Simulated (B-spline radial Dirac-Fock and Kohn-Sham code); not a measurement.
Calculated with a radial B-spline solver, using the Dirac equation of a negative muon with reduced mass in the field of a spherical finite nucleus, with the Uehling potential to all orders; nuclear polarisation, deformation, hyperfine structure, self-energy, higher-order vacuum polarisation, relativistic recoil and electron screening are left out. The nuclear charge is a Fermi distribution (skin thickness 2.3 fm).

Question: A muonic atom of atomic mass 232.04 u emits these computed lines: 2p3/2 → 1s1/2 6340 keV, 3d5/2 → 2p3/2 2917 keV, 4f7/2 → 3d5/2 1132 keV, 5g9/2 → 4f7/2 520.9 keV. Which element is it, and what rms charge radius was used?

Answer: Thorium (Z = 90, nuclide ²³²Th); the high transitions hardly feel the nucleus and fix Z. The 2p → 1s line lies 13770 keV below the value for a point nucleus without QED, which for this nuclear model gives a radius near 5.78 fm (5.7848 fm was used).
